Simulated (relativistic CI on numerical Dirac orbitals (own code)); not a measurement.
Inner-shell lines of Og106+

These numbers are calculated, not measured: Dirac-Coulomb-Breit CI, separate exchange-only KLI orbitals for each configuration, model QED, unscaled Slater integrals (own radial code, finite nucleus).

CI space (outside the closed core 1s2 2p6): 2s2 3s2, 2s 3s2 3p, 2s 3s2 4p, 2s2 3s 3p, 2s 3s 3p2, 2s 3s 3p 4p. Levels of other configurations are missing.

The table holds the strongest lines. The upper levels have an inner-shell vacancy. Auger decay, open to those above the ionisation limit, is not computed, and radiative decays to configurations outside the model are missing too. Absolute energies can be off by a few tenths of a per cent, so close lines can change order. LS names give the leading component, which can be well under half, for lower levels too. Brackets number the levels in order of energy.

| λ (Å) | Upper | Lower | A (s⁻¹) | gA (s⁻¹) |
| --- | --- | --- | --- | --- |
| 0.348645 | 2s 3s 3p2 5P_1 [8] | 2s2 3s 3p 3P°_1 [3] | 4.87e+15 | 1.46e+16 |
| 0.348583 | 2s 3s 3p2 5P_2 [12] | 2s2 3s 3p 3P°_2 [4] | 2.30e+15 | 1.15e+16 |
| 0.348535 | 2s 3s 3p2 3D_2 [15] | 2s2 3s 3p 1P°_1 [5] | 2.12e+15 | 1.06e+16 |
| 0.348332 | 2s 3s 3p2 5P_1 [8] | 2s2 3s 3p 3P°_0 [2] | 2.45e+15 | 7.34e+15 |
| 0.348318 | 2s 3s 3p2 3D_3 [13] | 2s2 3s 3p 3P°_2 [4] | 4.88e+15 | 3.41e+16 |
| 0.348302 | 2s 3s2 3p 3P°_1 [6] | 2s2 3s2 1S_0 [1] | 4.90e+15 | 1.47e+16 |
| 0.348266 | 2s 3s 3p2 3P_0 [16] | 2s2 3s 3p 1P°_1 [5] | 4.91e+15 | 4.91e+15 |
| 0.348244 | 2s 3s 3p2 1P_1 [17] | 2s2 3s 3p 1P°_1 [5] | 4.21e+15 | 1.26e+16 |
| 0.348147 | 2s 3s 3p2 3P_1 [14] | 2s2 3s 3p 3P°_2 [4] | 3.57e+15 | 1.07e+16 |
| 0.347866 | 2s 3s 3p2 3D_2 [15] | 2s2 3s 3p 3P°_2 [4] | 1.61e+15 | 8.04e+15 |
| 0.347717 | 2s 3s 3p2 1D_2 [19] | 2s2 3s 3p 1P°_1 [5] | 2.59e+15 | 1.30e+16 |
| 0.347686 | 2s 3s 3p2 3P_0 [9] | 2s2 3s 3p 3P°_1 [3] | 6.88e+15 | 6.88e+15 |
| 0.31171 | 2s 3s 3p2 3D_2 [15] | 2s2 3s 3p 3P°_1 [3] | 1.29e+15 | 6.46e+15 |
| 0.311343 | 2s 3s2 3p 1P°_1 [11] | 2s2 3s2 1S_0 [1] | 1.61e+15 | 4.82e+15 |
| 0.311289 | 2s 3s 3p2 1P_1 [23] | 2s2 3s 3p 1P°_1 [5] | 2.04e+15 | 6.13e+15 |
| 0.311177 | 2s 3s 3p2 3P_2 [21] | 2s2 3s 3p 3P°_2 [4] | 2.02e+15 | 1.01e+16 |
| 0.266652 | 2s 3s 3p 4p 3D_2 [30] | 2s2 3s 3p 3P°_1 [3] | 1.64e+15 | 8.21e+15 |
| 0.2662 | 2s 3s 3p 4p 3D_3 [45] | 2s2 3s 3p 3P°_2 [4] | 1.72e+15 | 1.20e+16 |
| 0.26613 | 2s 3s2 4p 3P°_1 [26] | 2s2 3s2 1S_0 [1] | 1.79e+15 | 5.38e+15 |
| 0.265802 | 2s 3s 3p 4p 3D_2 [51] | 2s2 3s 3p 1P°_1 [5] | 1.16e+15 | 5.80e+15 |

The run behind this took 0.25 s (wall time) on one thread (processor not recorded).
